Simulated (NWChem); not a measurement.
```tsv
	SMILES	formula	geometry optimised at
A	[OH][Zn][F]	ZnHOF	PBE-D3(BJ)/def2-SVP
B	[SH][Be][Cl]	BeHSCl	PBE0/def2-SVP
C	S[SiH2]S	SiH4S2	B3LYP/6-31G* (spherical d)
D	[MgH][Cl]	MgHCl	B3LYP/6-31G* (spherical d)
```

Task: Rank by vertical ionisation energy (ΔSCF), lowest first, as NWChem gives it at M06-2X/def2-TZVP. Flexible species stand in one conformer each, which need not be the lowest.

Result: C (9.75 eV), B (10.46 eV), D (11.47 eV), A (11.74 eV)
